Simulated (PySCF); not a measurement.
Match the calculated data to a structure.

All candidates are C2H7BN2.

| technique | computed result |
| --- | --- |
| Couplings | largest of the computed one-bond spin–spin couplings (means over like bonds): 13C–1H +165.5, 13C–1H +161.9, 13C–1H +143.0, 15N–1H -86.2 (×4), 13C–11B +76.3, 13C–13C +66.8, 15N–11B -34.5 (×2) Hz [B3LYP/pcJ-1, spin–dipole term left out for some pairs] |
| Rotational structure | rotational constants A, B, C: 8.353, 3.738, 2.635 GHz [PBE0-D3(BJ)/def2-SVP] |
| XPS | B1s 195.4, C1s 289.7, C1s 290.0, N1s 404.5 (×2) eV [ΔSCF SCAN, pcX-2 on the ionised atom, pcseg-1 elsewhere, spin-free X2C] |
| Dipole | 1.45 D [PBE0-D3(BJ)/def2-SVP] |

Gas-phase values; electronic properties from PySCF, density fitting. Levels stand in brackets. Isolated species at its PBE0-D3(BJ)/def2-SVP geometry, gas phase.

Question: Which candidate is it?
A. `C[B@@H-]([NH3+])C#N`
B. `B1NCCN1`
C. `C[NH2+][BH2-]C#N`
D. `C=CB(N)N`

Answer: D. It is `C=CB(N)N`. Numbering: `[CH2:1]=[CH:2][B:3]([NH2:4])[NH2:5]`. The couplings run between: +165.5 Hz, terminal =CH2 carbon [C1] and its hydrogen; +161.9 Hz, terminal =CH2 carbon [C1] and its hydrogen; +143.0 Hz, alkene CH carbon [C2] and its hydrogen; -86.2 Hz, boron-bound nitrogen [N4] and its hydrogen (with 3 like pairs); +76.3 Hz, alkene CH carbon [C2] and three-coordinate boron [B3]; +66.8 Hz, terminal =CH2 carbon [C1] and alkene CH carbon [C2]; -34.5 Hz, boron-bound nitrogen [N4] and three-coordinate boron [B3] (with 1 like pair). The core levels belong to: B1s 195.4 eV, three-coordinate boron [B3]; C1s 289.7 eV, alkene CH carbon [C2]; C1s 290.0 eV, terminal =CH2 carbon [C1]; N1s 404.5 eV, boron-bound nitrogen [N4/N5]. One atom of each topological class was ionised and stands for its class. The hole state at 289.7 eV has ⟨S²⟩ = 0.82 against 0.75, so that value is less sure. The optimised geometry has point group C1 and is an asymmetric top.

The others, at the same levels:
- `C[B@@H-]([NH3+])C#N` fails: its computed core binding energies are B1s 195.4, C1s 289.8, C1s 290.8, N1s 404.1, N1s 408.7 eV and rotational constant A is 7.059 GHz (against 8.353 GHz).
- `C[NH2+][BH2-]C#N` fails: its computed core binding energies are B1s 195.2, C1s 290.9, C1s 293.0, N1s 404.1, N1s 408.3 eV and rotational constant A is 9.392 GHz (against 8.353 GHz).
- `B1NCCN1` fails: its computed core binding energies are B1s 195.2, C1s 291.5 (×2), N1s 404.4 (×2) eV, rotational constant A is 7.793 GHz (against 8.353 GHz) and smallest rotational constant is 3.975 GHz (against 2.635 GHz).

Each candidate is one conformer, not necessarily the lowest. The conformers computed, where there is a choice (atom-mapped SMILES and torsion angles):
- `[CH2:1]=[CH:2][B:3]([NH2:4])[NH2:5]`: C1–C2–B3–N4 -153°, H–N4–B3–C2 5°, H–N4–B3–C2 178°, H–N5–B3–C2 10°, H–N5–B3–C2 -178°
- `[CH3:1][NH2+:2][BH2-:3][C:4]#[N:5]`: C1–N2–B3–C4 -62°

Timing: 9 timed runs behind this (inputs of 12 atoms) took 9.3 to 36 s of wall time each (median 26 s), on one thread (processor not recorded). Among them: PBE0-D3(BJ)/def2-SVP geometry optimisation (4 runs), 9.3 to 28 s each; B3LYP/pcJ-1 indirect spin-spin coupling, 22 s. Each time covers all that its run computed.
